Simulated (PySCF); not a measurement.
**From a computed spectrum to the compound**

A species of 7 atoms with charge 1 has these harmonic modes (PBE0, small Gaussian bases with core potentials, PySCF 2.14.0):

| cm⁻¹ | km/mol | symmetry |
| --- | --- | --- |
| 96 | 0.0 | a2 |
| 148 | 6.8 | b1 |
| 331 | 25.1 | a1 |
| 342 | 0.7 | a1 |
| 380 | 16.8 | b2 |
| 493 | 53.5 | b1 |
| 550 | 5.8 | b2 |
| 614 | 9.2 | a1 |
| 800 | 92.3 | b2 |
| 824 | 0.0 | a2 |
| 892 | 176.7 | a1 |
| 954 | 52.0 | b2 |
| 1174 | 518.4 | a1 |
| 1972 | 114.7 | b2 |
| 1985 | 568.0 | a1 |

Q: Which species is it, and in which structure?

A: [Dy(ox)]+ (singlet in the valence; each metal's 4f electrons, 9 of them, lie in its core potential, out of spins and levels):
```xyz
7

Dy    0.0000    0.0000   -0.9523
O     1.2495    0.0000    0.5985
O    -1.2495    0.0000    0.5985
C     0.7850    0.0000    1.8924
C    -0.7850    0.0000    1.8924
O     1.4509    0.0000    2.8616
O    -1.4509    0.0000    2.8616
```
Ideal gas at 298.15 K and 1 bar: S = 359.0 J/(mol K), Cp = 93.6 J/(mol K), H − H(0 K) = 18.6 kJ/mol (rigid rotor, harmonic modes, spin degeneracy alone, that of the 4f electrons in the core included). An lcecp potential fixes the number of 4f electrons, so in runs with it no electron can move into or out of that shell.
 This is one of several that fit.

Run time: the PySCF run behind this (7 atoms in its input) took 95 s of wall time on 2 threads of Intel Xeon Platinum 8488C (Sapphire Rapids). The host was shared, so the time is rough.
